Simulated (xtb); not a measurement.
xtb input (GFN2-xTB):

```bash
xtb mol.xyz --gfn 2 --sp --chrg 1 --uhf 1
```
mol.xyz:
```
2

I     -0.00000000    -0.00000000    -0.03033808
H      0.00000000     0.00000000     1.60791815
```

Output:

```
-----------------------------------------------------------
     |                   =====================                   |
     |                           x T B                           |
     |                   =====================                   |
     |                         S. Grimme                         |
     |          Mulliken Center for Theoretical Chemistry        |
     |                    University of Bonn                     |
      -----------------------------------------------------------

   xtb is free software: you can redistribute it and/or modify it under
   the terms of the GNU Lesser General Public License as published by
   the Free Software Foundation, either version 3 of the License, or
   (at your option) any later version.

   xtb is distributed in the hope that it will be useful,
   but WITHOUT ANY WARRANTY; without even the implied warranty of
   MERCHANTABILITY or FITNESS FOR A PARTICULAR PURPOSE.  See the
   GNU Lesser General Public License for more details.

   Cite this work as:
   * C. Bannwarth, E. Caldeweyher, S. Ehlert, A. Hansen, P. Pracht,
     J. Seibert, S. Spicher, S. Grimme, WIREs Comput. Mol. Sci., 2020, 11,
     e01493. DOI: 10.1002/wcms.1493

   for GFN2-xTB:
   * C. Bannwarth, S. Ehlert and S. Grimme., J. Chem. Theory Comput., 2019,
     15, 1652-1671. DOI: 10.1021/acs.jctc.8b01176
   for GFN1-xTB:
   * S. Grimme, C. Bannwarth, P. Shushkov, J. Chem. Theory Comput., 2017,
     13, 1989-2009. DOI: 10.1021/acs.jctc.7b00118
   for GFN0-xTB:
   * P. Pracht, E. Caldeweyher, S. Ehlert, S. Grimme, ChemRxiv, 2019, preprint.
     DOI: 10.26434/chemrxiv.8326202.v1
   for GFN-FF:
   * S. Spicher and S. Grimme, Angew. Chem. Int. Ed., 2020, 59, 15665-15673.
     DOI: 10.1002/anie.202004239

   for ALPB and GBSA implicit solvation:
   * S. Ehlert, M. Stahn, S. Spicher, S. Grimme, J. Chem. Theory Comput.,
     2021, 17, 4250-4261. DOI: 10.1021/acs.jctc.1c00471

   for ddCOSMO and CPCM-X implicit solvation:
   * M. Stahn, S. Ehlert, S. Grimme, J. Phys. Chem. A,
     2023, XX, XXXX-XXXX. DOI: 10.1021/acs.jpca.3c04382

   for DFT-D4:
   * E. Caldeweyher, C. Bannwarth and S. Grimme, J. Chem. Phys., 2017,
     147, 034112. DOI: 10.1063/1.4993215
   * E. Caldeweyher, S. Ehlert, A. Hansen, H. Neugebauer, S. Spicher,
     C. Bannwarth and S. Grimme, J. Chem. Phys., 2019, 150, 154122.
     DOI: 10.1063/1.5090222
   * E. Caldeweyher, J.-M. Mewes, S. Ehlert and S. Grimme, Phys. Chem. Chem. Phys.
     2020, 22, 8499-8512. DOI: 10.1039/D0CP00502A

   for sTDA-xTB:
   * S. Grimme and C. Bannwarth, J. Chem. Phys., 2016, 145, 054103.
     DOI: 10.1063/1.4959605

   in the mass-spec context:
   * V. Asgeirsson, C. Bauer and S. Grimme, Chem. Sci., 2017, 8, 4879.
     DOI: 10.1039/c7sc00601b
   * J. Koopman and S. Grimme, ACS Omega 2019, 4, 12, 15120-15133.
     DOI: 10.1021/acsomega.9b02011

   for metadynamics refer to:
   * S. Grimme, J. Chem. Theory Comput., 2019, 155, 2847-2862
     DOI: 10.1021/acs.jctc.9b00143

   for SPH calculations refer to:
   * S. Spicher and S. Grimme, J. Chem. Theory Comput., 2021, 17, 1701-1714
     DOI: 10.1021/acs.jctc.0c01306

   for ONIOM refer to:
   * C. Plett, A. Katbashev, S. Ehlert, S. Grimme, M. Bursch,
     Phys. Chem. Chem. Phys., 2023, 25, 17860-17868. DOI: 10.1039/D3CP02178E

   for DIPRO refer to:
   * J. Kohn, N. Gildemeister, S. Grimme, D. Fazzi, A. Hansen,
     J. Chem. Phys., 2023, just accepted.

   for PTB refer to:
   * S. Grimme, M. Mueller, A. Hansen, J. Chem. Phys., 2023, 158, 124111.
     DOI: 10.1063/5.0137838

   with help from (in alphabetical order)
   P. Atkinson, C. Bannwarth, F. Bohle, G. Brandenburg, E. Caldeweyher
   M. Checinski, S. Dohm, S. Ehlert, S. Ehrlich, I. Gerasimov, C. Hölzer
   A. Katbashev, J. Kohn, J. Koopman, C. Lavigne, S. Lehtola, F. März, M. Müller,
   F. Musil, H. Neugebauer, J. Pisarek, C. Plett, P. Pracht, F. Pultar,
   J. Seibert, P. Shushkov, S. Spicher, M. Stahn, M. Steiner, T. Strunk,
   J. Stückrath, T. Rose, and J. Unsleber

   ID    Z sym.   atoms
    1   53 I      1
    2    1 H      2

           -------------------------------------------------
          |                Calculation Setup                |
           -------------------------------------------------

           -------------------------------------------------
          |                 G F N 2 - x T B                 |
           -------------------------------------------------

        Reference                      10.1021/acs.jctc.8b01176
      * Hamiltonian:
        H0-scaling (s, p, d)           1.850000    2.230000    2.230000
        zeta-weighting                 0.500000
      * Dispersion:
        s8                             2.700000
        a1                             0.520000
        a2                             5.000000
        s9                             5.000000
      * Repulsion:
        kExp                           1.500000    1.000000
        rExp                           1.000000
      * Coulomb:
        alpha                          2.000000
        third order                    shell-resolved
        anisotropic                    true
        a3                             3.000000
        a5                             4.000000
        cn-shift                       1.200000
        cn-exp                         4.000000
        max-rad                        5.000000

          ...................................................
          :                      SETUP                      :
          :.................................................:
          :  # basis functions                  11          :
          :  # atomic orbitals                  10          :
          :  # shells                            4          :
          :  # electrons                         7          :
          :  max. iterations                   250          :
          :  Hamiltonian                  GFN2-xTB          :
          :  restarted?                      false          :
          :  GBSA solvation                  false          :
          :  PC potential                    false          :
          :  electronic temp.          300.0000000     K    :
          :  accuracy                    1.0000000          :
          :  -> integral cutoff          0.2500000E+02      :
          :  -> integral neglect         0.1000000E-07      :
          :  -> SCF convergence          0.1000000E-05 Eh   :
          :  -> wf. convergence          0.1000000E-03 e    :
          :  Broyden damping             0.4000000          :
          :  net charge                          1          :
          :  unpaired electrons                  1          :
          ...................................................

 iter      E             dE          RMSdq      gap      omega  full diag
   1     -3.7224808 -0.372248E+01  0.788E+00    6.89       0.0  T
   2     -3.7314325 -0.895172E-02  0.271E+00    6.53       1.0  T
   3     -3.7319648 -0.532243E-03  0.889E-01    6.44       1.0  T
   4     -3.7319722 -0.740935E-05  0.303E-01    6.53       1.0  T
   5     -3.7319926 -0.204445E-04  0.116E-01    6.52       1.0  T
   6     -3.7319942 -0.158850E-05  0.443E-02    6.52       1.6  T
   7     -3.7319943 -0.102342E-06  0.262E-02    6.52       2.7  T
   8     -3.7319944 -0.576378E-07  0.950E-05    6.52     744.1  T
   9     -3.7319944 -0.113021E-11  0.442E-05    6.52    1599.5  T

   *** convergence criteria satisfied after 9 iterations ***

         #    Occupation            Energy/Eh            Energy/eV
      -------------------------------------------------------------
         1        2.0000           -1.0907410             -29.6806
         2        2.0000           -0.8425215             -22.9262
         3        1.5000           -0.7873256             -21.4242
         4        1.5000           -0.7873256             -21.4242 (HOMO)
         5                         -0.5478605             -14.9080 (LUMO)
         6                         -0.3831785             -10.4268
         7                         -0.3831785             -10.4268
         8                         -0.3796479             -10.3307
         9                         -0.3796479             -10.3307
        10                          0.2688633               7.3161
      -------------------------------------------------------------
                  HL-Gap            0.2394651 Eh            6.5162 eV
             Fermi-level           -0.7274593 Eh          -19.7952 eV

 SCC (total)                   0 d,  0 h,  0 min,  0.001 sec
 SCC setup                      ...        0 min,  0.000 sec (  5.641%)
 Dispersion                     ...        0 min,  0.000 sec (  1.585%)
 classical contributions        ...        0 min,  0.000 sec (  4.023%)
 integral evaluation            ...        0 min,  0.000 sec ( 13.712%)
 iterations                     ...        0 min,  0.001 sec ( 60.012%)
 molecular gradient             ...        0 min,  0.000 sec (  7.958%)
 printout                       ...        0 min,  0.000 sec (  6.494%)

         :::::::::::::::::::::::::::::::::::::::::::::::::::::
         ::                     SUMMARY                     ::
         :::::::::::::::::::::::::::::::::::::::::::::::::::::
         :: total energy              -3.725640506821 Eh    ::
         :: gradient norm              0.006265106132 Eh/a0 ::
         :: HOMO-LUMO gap              6.516175778754 eV    ::
         ::.................................................::
         :: SCC energy                -3.731994394336 Eh    ::
         :: -> isotropic ES            0.164318900192 Eh    ::
         :: -> anisotropic ES         -0.002651277791 Eh    ::
         :: -> anisotropic XC          0.000663432623 Eh    ::
         :: -> dispersion             -0.000112127934 Eh    ::
         :: repulsion energy           0.006353887515 Eh    ::
         :: add. restraining           0.000000000000 Eh    ::
         :: total charge               1.000000000000 e     ::
         :::::::::::::::::::::::::::::::::::::::::::::::::::::

           -------------------------------------------------
          |                Property Printout                |
           -------------------------------------------------

    * Orbital Energies and Occupations

         #    Occupation            Energy/Eh            Energy/eV
      -------------------------------------------------------------
         1        2.0000           -1.0907410             -29.6806
         2        2.0000           -0.8425215             -22.9262
         3        1.5000           -0.7873256             -21.4242
         4        1.5000           -0.7873256             -21.4242 (HOMO)
         5                         -0.5478605             -14.9080 (LUMO)
         6                         -0.3831785             -10.4268
         7                         -0.3831785             -10.4268
         8                         -0.3796479             -10.3307
         9                         -0.3796479             -10.3307
        10                          0.2688633               7.3161
      -------------------------------------------------------------
                  HL-Gap            0.2394651 Eh            6.5162 eV
             Fermi-level           -0.7274593 Eh          -19.7952 eV

     #   Z          covCN         q      C6AA      α(0)
     1  53 I        0.911     0.588   331.696    31.440
     2   1 H        0.911     0.412     0.456     1.056

 Mol. C6AA /au·bohr⁶  :        356.666262
 Mol. C8AA /au·bohr⁸  :      31288.459340
 Mol. α(0) /au        :         32.496264

Wiberg/Mayer (AO) data.
largest (>0.10) Wiberg bond orders for each atom

 ---------------------------------------------------------------------------
     #   Z sym  total        # sym  WBO       # sym  WBO       # sym  WBO
Note: The following floating-point exceptions are signalling: IEEE_DENORMAL
normal termination of xtb
 ---------------------------------------------------------------------------
     1  53 I    0.831 --     2 H    0.831
     2   1 H    0.831 --     1 I    0.831
 ---------------------------------------------------------------------------

Topologies differ in total number of bonds
Writing topology from bond orders to xtbtopo.mol

molecular dipole:
                 x           y           z       tot (Debye)
 q only:        0.000       0.000       1.217
   full:       -0.000      -0.000       1.096       2.785
molecular quadrupole (traceless):
                xx          xy          yy          xz          yz          zz
 q only:       -1.901       0.000      -1.901       0.000       0.000       3.802
  q+dip:       -2.271       0.000      -2.271       0.000       0.000       4.542
   full:       -2.074       0.000      -2.074       0.000       0.000       4.149

           -------------------------------------------------
          | TOTAL ENERGY               -3.725640506821 Eh   |
          | GRADIENT NORM               0.006265106132 Eh/α |
          | HOMO-LUMO GAP               6.516175778754 eV   |
           -------------------------------------------------

------------------------------------------------------------------------
------------------------------------------------------------------------
 total:
 SCF:
```
